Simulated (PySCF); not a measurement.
Metal–ligand bonds in Cd(OH)1–Y. All species are isolated molecules in the gas phase. One relaxed conformer stands for each flexible species; it need not be the lowest. Multiplicities are imposed; where one is given, others were not computed. Strings in code marks are SMILES.

Calculation: B3LYP-D3(BJ)/def2-TZVP // TPSS-D3(BJ)/def2-SVP run with PySCF 2.14.0. All candidates: neutral, multiplicity 1. B3LYP has the VWN-RPA correlation part, as in Gaussian. 

The HOMO–LUMO gap comes out as 6.37 eV, the HOMO comes out as -7.32 eV and the LUMO comes out as -0.95 eV.

Problem. Which member has these values?
A. [Cd(OH)(N(CH3)2)]
B. [Cd(OH)(CH3)]
C. [Cd(OH)(Br)]
D. [Cd(OH)2]

Solution. B, [Cd(OH)(CH3)]. The others give [Cd(OH)2]: 5.93 eV, -7.84 eV, -1.91 eV; [Cd(OH)(Br)]: 5.58 eV, -7.92 eV, -2.34 eV; [Cd(OH)(N(CH3)2)]: 4.24 eV, -5.63 eV, -1.39 eV
